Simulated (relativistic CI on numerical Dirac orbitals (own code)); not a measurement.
# Sensitivity of the levels of Mc XXXI to α and to the nuclear radius

Calculated at this level of theory: Dirac-Coulomb-Breit CI, separate exchange-only KLI orbitals for each configuration, derivatives by finite differences, unscaled Slater integrals, QED left out (own radial code, finite nucleus).

Configurations in the expansion (outside the closed core [Xe] 4f14 5d10): 5f⁵6s², 5f⁴6s²7s, 5f³6s²7s², 5f⁴6s7s², 5f⁵7s². The list is cut by size and lacks configurations that can hold low levels.

With x = (α/α₀)² − 1 an excitation energy changes as ω = ω₀ + qx; K = 2q/ω₀ is the relative enhancement. Terms are leading LS components, so labels can repeat. The field-shift factor is F = δν/δ⟨r²⟩ for the transition from the lowest level.

Lowest level 5f⁵6s² ⁴G°5/2.

```tsv
Level	ω₀ (cm⁻¹)	q (cm⁻¹)	K	F (GHz/fm²)
5f⁵6s² ⁶H°7/2	59522.8	63910	2.15	68.2
5f⁵6s² ⁶H°5/2	65570.9	62060	1.89	67.7
5f⁵6s² ⁴F°3/2	69139.7	62170	1.8	68.5
5f⁵6s² ⁶F°1/2	76666.1	65380	1.71	72.8
5f⁵6s² ⁶H°9/2	83473.2	69360	1.66	77.7
5f⁵6s² ²L°15/2	83851.1	59550	1.42	69.4
5f⁵6s² ⁴I°11/2	90578.4	65540	1.45	75.7
5f⁵6s² ⁴L°13/2	94057.5	64880	1.38	75.9
5f⁵6s² ⁶F°7/2	96763.6	74960	1.55	85.1
5f⁵6s² ⁴G°9/2	108459.6	73390	1.35	86
5f⁵6s² ⁴P°5/2	116790.2	70480	1.21	84.8
5f⁵6s² ⁴G°11/2	121839.9	74200	1.22	89.2
5f⁵6s² ⁴P°3/2	127974.9	64750	1.01	81.8
```

At this charge energies of transitions that change n are usually good to better than 1 %, and those within a shell (Δn = 0) to a few per cent. Terms inside the open d or f shell come out 10 to 20 % too wide with unscaled integrals.
